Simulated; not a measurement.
Be IV, configuration 2s1 (not the ground configuration).

Method: non-relativistic Kohn-Sham, BLYP, spin-polarised, spherical densities, point nucleus; open shells are filled with parallel spins first; computed with a radial shooting solver on a logarithmic mesh with Libxc functionals.

Energy parts (hartree):
total: -2.03665
kinetic: 2.03656
electron-nucleus: -4.03648
Hartree: 0.30645
exchange-correlation: -0.34318

Orbitals (lengths in bohr, moments of r in powers of bohr):
orbital  occ.  eigenvalue (hartree)  <r^4>
2s up       1              -1.81704  10.41

The highest occupied level is 2s up at -49.444 eV. The density falls to 0.001 e/bohr^3 at r = 2.67 bohr.

The calculation behind this took 0.05 s (wall time) on one thread (processor not recorded).
